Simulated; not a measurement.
Exchange energies: the exact (Fock) value of the Kohn-Sham orbitals and density-functional approximations, in hartree. Species: Sr2+ [Kr]; Ne [Ne]; I43+ [Ne]; Ar [Ar]; Bi [Hg] 6p3. Method: non-relativistic Kohn-Sham, exchange-only PBE, spin-polarised, spherical densities, point nucleus; computed with a radial shooting solver on a logarithmic mesh with Libxc functionals. Every spin shell is full or empty, so the densities are truly spherical. Functionals are evaluated on that one density, not self-consistently.

| functional | Sr2+ | Ne | I43+ | Ar | Bi |
|---|---|---|---|---|---|
| exact | -101.611 | -12.0195 | -87.4390 | -30.1159 | -366.068 |
| LDA | -96.073 | -10.976 | -80.335 | -27.827 | -352.32 |
| revPBE | -101.35 | -12.077 | -86.953 | -30.067 | -365.06 |
| PW86 | -101.58 | -12.163 | -87.268 | -30.249 | -364.54 |
| WC | -100.62 | -11.851 | -85.723 | -29.664 | -363.77 |
| AM05 | -96.510 | -11.138 | -81.301 | -28.095 | -353.01 |
| SOGGA | -99.048 | -11.599 | -84.068 | -29.092 | -359.50 |
| B86b | -101.64 | -12.092 | -87.066 | -30.139 | -365.99 |
| EV93 | -101.52 | -12.319 | -87.999 | -30.411 | -364.08 |
| TPSS | -101.46 | -12.118 | -87.267 | -30.172 | -364.41 |
| revTPSS | -100.75 | -12.050 | -86.620 | -29.963 | -362.72 |
| SCAN | -101.86 | -12.093 | -87.656 | -30.210 | -366.21 |
| MS2 | -101.14 | -12.101 | -87.135 | -30.129 | -363.57 |
| MVS | -101.65 | -12.047 | -87.164 | -30.068 | -366.30 |

Timing: 5 timed runs behind this took 0.2 to 0.66 s of wall time each (median 0.29 s), on one thread (processor not recorded).
